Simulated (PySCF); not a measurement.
**From a computed spectrum to the compound**

A species of 5 atoms with charge 1 has these harmonic modes (PBE0, small Gaussian bases with core potentials, PySCF 2.14.0):

| cm⁻¹ | km/mol | symmetry |
| --- | --- | --- |
| 134 | 7.2 | b1 |
| 368 | 1.5 | b2 |
| 401 | 30.1 | a1 |
| 636 | 4.5 | b2 |
| 797 | 32.5 | b1 |
| 820 | 111.4 | a1 |
| 941 | 120.4 | a1 |
| 1020 | 239.3 | b2 |
| 2019 | 568.0 | a1 |

(1) Which species is it, and in which structure?

Answers

(1) [Dy(CO3)]+ (singlet in the valence; each metal's 4f electrons, 9 of them, lie in its core potential, out of spins and levels):
```xyz
5

Dy    0.0000    0.0000   -0.6372
O     1.0996    0.0000    1.0389
O    -1.0996    0.0000    1.0389
C     0.0000    0.0000    1.8738
O     0.0000    0.0000    3.0468
```
Ideal gas at 298.15 K and 1 bar: S = 321.7 J/(mol K), Cp = 66.6 J/(mol K), H − H(0 K) = 14.4 kJ/mol (rigid rotor, harmonic modes, spin degeneracy alone, that of the 4f electrons in the core included). An lcecp potential fixes the number of 4f electrons, so in runs with it no electron can move into or out of that shell.
 The answer isn't unique; the calculation gave this one.

Timing: the PySCF run behind this (5 atoms in its input) took 42 s on 2 threads of Arm Neoverse V1. The host was shared with other jobs, which can slow a run.
